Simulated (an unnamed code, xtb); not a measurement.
## C5H7BCl2: 12 structures ranked

12 gas-phase structures of C5H7BCl2, from a drawn sample of its isomers (lower ones may exist). Each was relaxed with GFN2-xTB; where two conformers were screened, the lower at r2SCAN-D4/def2-SVP is listed:

A. `C=C/C(C)=C/B(Cl)Cl`, a singlet
B. `C=C(/C=C\C)B(Cl)Cl`, a singlet
C. `C=C(C)/C=C/B(Cl)Cl`, a singlet
D. `C=C1CC(B(Cl)Cl)C1`, a singlet
E. `C=C(/C=C/C)B(Cl)Cl`, a singlet
F. `ClB(Cl)C=C1CCC1`, a singlet
G. `C=CCC(=C)B(Cl)Cl`, a singlet
H. `C/C=C\C=C/B(Cl)Cl`, a singlet
I. `CC=C=CCB(Cl)Cl`, a singlet
J. `C=C(C)/C=C\B(Cl)Cl`, a singlet
K. `ClB(Cl)[C@@H]1C[C@H]2C[C@H]21`, a singlet
L. `ClB(Cl)[C@H]1[C@H]2C[C@@H]1C2`, a singlet

Question: Make a reasoned guess at their ranking by r2SCAN-D4/def2-SVP single-point energy.

Answer: Calculated order at r2SCAN-D4/def2-SVP: C (0.0), A (3.2), H (4.6), F (7.6), E (7.8), J (8.4), B (9.6), G (13.2), D (16.6), I (20.9), K (21.1), L (35.6) kcal/mol. Less than 1 kcal/mol parts F and E; E and J; I and K, so the order within those pairs means little.

Energies above the lowest of each column, in kcal/mol; the last columns are at PBE-D3(BJ)/def2-SVP geometries and were run for some of them only (a dash: not run or not comparable):

| structure | GFN2-xTB | HF/STO-3G | r2SCAN-D4/def2-SVP | PBE-D3(BJ)/def2-SVP | CCSD(T)/def2-SVP + ΔMP2/def2-TZVPP |
| --- | --- | --- | --- | --- | --- |
| C | 9.9 | 19.3 | 0.0 | 0.0 | 0.0 |
| A | 11.3 | 23.4 | 3.2 | 2.6 | 3.5 |
| H | 12.5 | 23.9 | 4.6 | 2.5 | 5.3 |
| F | 0.0 | 0.0 | 7.6 | 5.8 | 10.3 |
| E | 14.7 | 26.2 | 7.8 | 6.7 | 6.4 |
| J | 14.9 | 29.8 | 8.4 | 7.3 | – |
| B | 16.2 | 28.4 | 9.6 | – | – |
| G | 19.7 | 30.6 | 13.2 | – | – |
| D | 7.9 | 11.0 | 16.6 | – | – |
| I | 23.8 | 37.5 | 20.9 | – | – |
| K | 9.2 | 12.4 | 21.1 | – | – |
| L | 21.8 | 23.5 | 35.6 | – | – |

CCSD(T)/def2-SVP + ΔMP2/def2-TZVPP puts C lowest of those it was run on; GFN2-xTB picks F, HF/STO-3G picks F. CCSD(T)/def2-SVP + ΔMP2/def2-TZVPP orders those it was run on as C (0.0), A (3.5), H (5.3), E (6.4), F (10.3) kcal/mol. Flexible structures stand in one conformer each, not always the lowest. Frequencies (GFN2-xTB) were run for A, C, E, F, H alone. ΔMP2 is the change of the MP2 energy from the smaller to the larger basis.

Over these structures GFN2-xTB departs from r2SCAN-D4/def2-SVP by 7.7 kcal/mol on average once a common shift is removed. The r2SCAN-D4/def2-SVP energy: about 2.4 s on a shared host (unnamed code).

Hardware for the timed runs behind this: 4 threads of Arm Neoverse V1. The machines were shared with other jobs. The unnamed code was a development build.
